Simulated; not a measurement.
Reactions of C$_{2}$H$_{8}$N$_{2}$Si, SMILES `CN(C)[Si]N`.

Calculated with an electronic-structure code (gas phase, PBE0-D4/def2-TZVP geometries, no zero-point term in ΔE). CBS: MP2 limit from def2 TZ/QZ plus the TZ coupled-cluster correction, frozen cores. This one scheme is used for every species. DFT in def2-TZVPP. B3LYP here is the variant with VWN-RPA as its local correlation; programs differ in this. Elements past krypton have def2 core potentials. For Br, In, Sn outer-core shells are correlated without core-valence functions, which leaves a few kJ/mol of doubt a bond. Scalar relativity is left out up to krypton. One conformer a species, not always the lowest.

| reaction | B3LYP-D4 (kcal/mol) | CCSD(T)/CBS(def2) (kcal/mol) |
| --- | --- | --- |
| `CN(C)[Si]N` + CH₃OH → `CO[Si]N` + `CNC` | -9.4 | -9.0 |
| `CN(C)[Si]N` + NH₃ → `N[Si]N` + `CNC` | 1.3 | 1.4 |
| `CN(C)[Si]N` + H–F → `N[Si]F` + `CNC` | -18.7 | -17.4 |
| `CN(C)[Si]N` → `C/N=C/N[SiH3]` | 11.3 | 13.1 |
| `CN(C)[Si]N` + HBr → `N[Si]Br` + `CNC` | -9.8 | -9.6 |
| `CN(C)[Si]N` + H₂O → `N[Si]O` + `CNC` | -7.3 | -6.3 |
| `CN(C)[Si]N` + HCl → `N[Si]Cl` + `CNC` | -9.9 | -9.4 |
| `CN(C)[Si]N` + `C[CH](C)[Sn][Cl]` → `CC(C)[Si]N` + `C[N](C)[Sn][Cl]` | 4.7 | 4.5 |
| `CN(C)[Si]N` + `[NH2][InH][OH]` → `N[Si]N` + `C[N](C)[InH][OH]` | 1.3 | 0.6 |
| `CN(C)[Si]N` + `CNC` → `CN(C)[Si]N(C)C` + NH₃ | 1.7 | 1.3 |

Largest T1 diagnostic: 0.017, for `C[N](C)[Sn][Cl]`.

Wall times of runs on species here: PBE0-D4/def2-TZVP vibrational analysis (19 runs), 0.8 s to 3.4 min each. They ran on 2 to 8 threads of various AMD EPYC and Arm Neoverse processors (where recorded), plus one NVIDIA H100 GPU for one of the runs. Some shared hosts and GPUs; development build.
